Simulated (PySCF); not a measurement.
Ligand exchange on a metal centre used in film growth or etching (Zn N(CH3)2-Br). Isolated molecules, 0 K electronic values unless said otherwise. One relaxed conformer stands for each flexible species; it need not be the lowest.

The LUMO from two functionals at the same geometries (TPSS-D3(BJ)/def2-SVP), both in PySCF: PBE-D3(BJ)/def2-TZVP and B3LYP-D3(BJ)/def2-TZVP. B3LYP has the VWN-RPA correlation part, as in Gaussian. 

| species | PBE-D3(BJ)/def2-TZVP (eV) |
|---|---|
| 0 of 2 N(CH3)2 replaced by Br ([Zn(N(CH3)2)2]) | -1.10 |
| 1 of 2 N(CH3)2 replaced by Br | -1.89 |
| 2 of 2 N(CH3)2 replaced by Br | -2.74 |

Problem. What does B3LYP-D3(BJ)/def2-TZVP give for each?

Solution. 
- 0 of 2 N(CH3)2 replaced by Br ([Zn(N(CH3)2)2]): -0.53
- 1 of 2 N(CH3)2 replaced by Br: -1.31
- 2 of 2 N(CH3)2 replaced by Br: -2.17
Over these rows, drawn at random from the members with no instability flagged (it was tested for open shells, ions and some series alone), PBE minus B3LYP-D3(BJ): mean -0.57 eV, from -0.57 eV to -0.56 eV.
